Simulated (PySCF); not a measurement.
Input for PySCF:
```python
from pyscf import gto, scf, cc

mol = gto.M(
    atom='''
C     0.681378    1.872858    0.016450
C     0.625982    0.509039    0.003613
C    -0.527155   -0.342904   -0.002228
C    -0.546740   -1.686648   -0.014945
H    -0.390157    2.282348    0.022423
H     1.581379   -0.039362   -0.003452
H    -1.491252    0.172628    0.004542
H     0.366432   -2.267594   -0.022237
H    -1.467193   -2.262090   -0.018615
''',
    basis='cc-pvdz',
    charge=-1,
    spin=0,
    verbose=4,
    max_memory=1800,
)

mf = scf.RHF(mol)
mf.kernel()

mycc = cc.CCSD(mf, frozen=4)
mycc.kernel()
et = mycc.ccsd_t()
print('E(CCSD(T)) = %.10f' % (mycc.e_tot + et))
```

Q: What does this run give for the number of basis functions, SCF-reference Mulliken (on the basis functions themselves) charges in atom order, SCF-reference HOMO-LUMO gap, nuclear repulsion energy?

A: 
The number of basis functions comes out as 81 and the SCF-reference Mulliken (on the basis functions themselves) charges in atom order is C1 -0.36, C2 -0.19, C3 -0.03, C4 -0.13, H5 -0.11, H6 -0.08, H7 -0.04, H8 -0.02, H9 -0.03. The SCF-reference HOMO-LUMO gap is 11.41 eV, a value set by the basis: the anion's LUMO is unbound, and cc-pVDZ has no diffuse functions, which would lower it a lot. The nuclear repulsion energy is 96.2819 Eh.
